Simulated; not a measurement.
Rf IV, configuration [Xe] 4f14 5d10 5f14 6p6 7s1 6f2 (not the ground configuration). All-electron calculation, Dirac Kohn-Sham, LDA (Slater exchange, Perdew-Wang correlation), spin-unpolarised, spherical densities, finite nucleus; open shells fill j = l - 1/2 first; Fermi nuclear charge, rms radius 5.95 fm (estimated from 0.836 A^(1/3) + 0.57 fm). Program: a radial shooting solver on a logarithmic mesh with Libxc functionals.

Normalised radial functions P(r) = r R(r) (large component), r in bohr:

| r | 6p1/2 | 6p3/2 | 6f7/2 |
|---|---|---|---|
| 0.001481 | 0.0348 | 0.0043 | 0.0000 |
| 0.002393 | 0.0523 | 0.0100 | 0.0000 |
| 0.003898 | 0.0803 | 0.0228 | 0.0000 |
| 0.0063 | 0.1218 | 0.0485 | 0.0000 |
| 0.01018 | 0.1757 | 0.0947 | 0.0001 |
| 0.01645 | 0.2194 | 0.1589 | 0.0004 |
| 0.02659 | 0.1847 | 0.1986 | 0.0019 |
| 0.04297 | -0.0162 | 0.1073 | 0.0086 |
| 0.06945 | -0.2804 | -0.1570 | 0.0314 |
| 0.1131 | -0.1189 | -0.2319 | 0.0846 |
| 0.1828 | 0.3962 | 0.2337 | 0.1330 |
| 0.2955 | -0.0437 | 0.2006 | 0.0571 |
| 0.4775 | -0.5676 | -0.5227 | -0.1510 |
| 0.7717 | 0.5704 | 0.1317 | -0.2068 |
| 1.247 | 1.0461 | 0.9979 | 0.0363 |
| 2.015 | 0.3674 | 0.5651 | 0.4030 |
| 3.283 | 0.0276 | 0.0754 | 0.5786 |
| 5.306 | 0.0003 | 0.0016 | 0.3287 |
| 8.575 | 0.0000 | 0.0000 | 0.0486 |

6p1/2: eigenvalue -94.477 eV, 4 radial nodes at r = 0.0418, 0.126, 0.289, 0.633 bohr, <r> = 1.22 bohr, 90 % of the charge inside 1.73 bohr. 6p3/2: eigenvalue -71.298 eV, 4 radial nodes at r = 0.0534, 0.149, 0.335, 0.733 bohr, <r> = 1.44 bohr, 90 % of the charge inside 2.05 bohr. 6f7/2 (empty): eigenvalue -13.766 eV, 2 radial nodes at r = 0.341, 1.18 bohr, <r> = 3.62 bohr, 90 % of the charge inside 5.33 bohr.

The calculation behind this needed 0.19 s of wall time on one thread (processor not recorded).
